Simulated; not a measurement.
Polarisabilities and homonuclear dispersion coefficients (atomic units). All-electron calculation, scalar-relativistic Kohn-Sham, LDA (Slater exchange, Perdew-Wang correlation), spin-unpolarised, spherical densities, finite nucleus; Fermi nuclear charge, rms radius of each element as measured or else 0.836 A^(1/3) + 0.57 fm. Program: a radial shooting solver on a logarithmic mesh with Libxc functionals. Response by self-consistent Sternheimer equations with the Hartree and adiabatic LDA kernel, the relativistic mass of each level held fixed and spin-orbit coupling left out. For heavy and open-shell atoms this level of theory can miss by tens of per cent. "Uncoupled" leaves out the induced potential. Quadrupole and octupole values are given only where no p, d or f shell is open.

| species | configuration | alpha1 (bohr^3) | alpha1, uncoupled | alpha2 (bohr^5) | alpha3 (bohr^7) | C6 | C8 | recommended alpha1 |
|---|---|---|---|---|---|---|---|---|
| Al3+ | [Ne] | 0.2831 | 0.3187 | 0.2435 | 0.3600 | 0.2651 | 1.171 | - |
| Lr | [Rn] 5f14 7s2 7p1 | 181.3 | 187.0 | - | - | 2676 | - | 320 +/- 20 |
| Po+ | [Hg] 6p3 | 26.53 | 42.36 | - | - | - | - | - |
| Pa | [Rn] 5f2 6d1 7s2 | 156.9 | 3508 | - | - | 2655 | - | 154 +/- 20 |
| Bh+ | [Rn] 5f14 6d4 7s2 | 31.46 | 61.80 | - | - | 340.8 | - | - |
| Ru2+ | [Kr] 4d6 | 8.728 | 12.92 | - | - | 47.18 | - | - |
| Ga+ | [Ar] 3d10 4s2 | 16.70 | 29.58 | 73.39 | 602.4 | 83.53 | 2172 | - |
| Np | [Rn] 5f4 6d1 7s2 | 143.6 | 290.9 | - | - | - | - | 151 +/- 20 |
| V3+ | [Ar] 3d2 | 2.342 | 3.154 | - | - | 6.008 | - | - |

Recommended values: Schwerdtfeger and Nagle, table of static dipole polarisabilities (2023 update), measured or computed.

Beside tabulated values, note that spin-unpolarised runs miss the spin-polarisation part of the exchange energy of open shells.

Time and hardware: 9 timed runs behind this needed 0.18 to 1.4 s of wall time each (median 1.1 s), on one thread (processor not recorded).
